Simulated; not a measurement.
Two structures of C2H7BClN, singlet, reached by relaxing down either side of one saddle point (PBE0-D4/def2-TZVP). Energies are electronic, without zero-point energy. Basis: def2-TZVPP and def2-QZVPP; cores frozen in the correlated methods. Extrapolation: Hartree–Fock as exp(−7.88 √X), correlation as X^−2.97. First:

```
12
angstrom
B 0.0408 0.9468 0.2643
N 0.6254 -0.1857 0.8164
C 0.5217 -1.5549 0.3728
C -0.8858 0.9988 -0.9945
H -0.4518 1.6617 -1.7489
Cl 0.4013 2.4923 1.0995
H 1.2011 -0.0573 1.6343
H 0.0801 -2.1921 1.1449
H 1.5020 -1.9650 0.1123
H -0.1110 -1.6126 -0.5110
H -1.8519 1.4374 -0.7277
H -1.0719 0.0307 -1.4623
```

Second:

B1  (-0.432, 0.933, 0.169)
N2  (0.760, -0.082, -0.047)
C3  (0.533, -1.431, 0.517)
C4  (-1.198, 1.323, -0.956)
H5  (0.894, -0.138, -1.054)
Cl6  (-0.533, 1.370, 1.912)
H7  (1.612, 0.310, 0.350)
H8  (0.353, -1.326, 1.584)
H9  (1.396, -2.075, 0.341)
H10  (-0.355, -1.847, 0.044)
H11  (-2.038, 2.005, -0.898)
H12  (-0.992, 0.961, -1.962)
(Å)

Q: Which bonds change from the first to the second?

A: C₂H₇BClN ([CH3][NH][B]([CH3])[Cl]) → CH₂BCl ([CH2][B][Cl]) + CH₅N ([CH3][NH2]) (still joined by a long B–N bond); bonds formed: N2–H5; bonds broken: C4–H5; bonds weakened to dative contacts: B1–N2.

Q: Give the saddle point's structure and its height above each. (An estimate is asked for; the value comes from the calculation.)

A: Computed: 79.29 kcal/mol above the first and 33.79 kcal/mol above the second (CCSD(T) at an estimated basis limit (MP2 extrapolated from triple and quadruple zeta, plus CCSD(T) − MP2 in triple zeta)).
```csv
atom,x (Å),y (Å),z (Å)
B1,-0.3832,0.9500,0.3656
N2,0.7493,-0.0774,0.1734
C3,0.5142,-1.4993,0.3877
C4,-1.0482,1.1195,-0.9207
H5,0.3896,0.6375,-0.8857
Cl6,-0.3825,1.9708,1.8101
H7,1.6284,0.2350,0.5644
H8,0.3375,-1.7237,1.4453
H9,1.3655,-2.0855,0.0379
H10,-0.3665,-1.8039,-0.1779
H11,-1.6413,1.9885,-1.1822
H12,-1.1627,0.2886,-1.6178
```

No T1 diagnostic of these runs exceeds 0.012.

Labels in which every atom is bracketed show which atoms are joined, not bond orders.

For scale, one of the runs: CCSD(T)/def2-TZVPP, 264 basis functions, launched by `dft run in.yaml --threads 8 --pin off --events-out ev --progress --plain --max-ram 19148MiB`. Time: 26 s of wall clock on 8 CPU threads of an Intel Xeon 6975P-C; the host was shared. Peak host memory: 7.1 GiB.
